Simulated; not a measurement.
4,5-dihydro-1,3-oxazol-2-ylsilane (C₃H₇NOSi), SMILES [SiH3]C1=NCCO1.

Coordinates come from a r2SCAN-D4/def2-SVP optimisation. The values are those of a single conformer.

Two levels are set side by side: PBE/def2-SVPD and ωB97X-V/def2-SVPD. Energy differences of separate SCF runs at the same geometry; the states with an electron removed or added have multiplicity 2 and 2. Differences are taken from unrounded values.

```csv
quantity,ωB97X-V,PBE,PBE minus ωB97X-V
vertical ionisation energy (eV),9.52,9.13,-0.39
vertical singlet–triplet gap (eV),4.48,4.26,-0.21
```
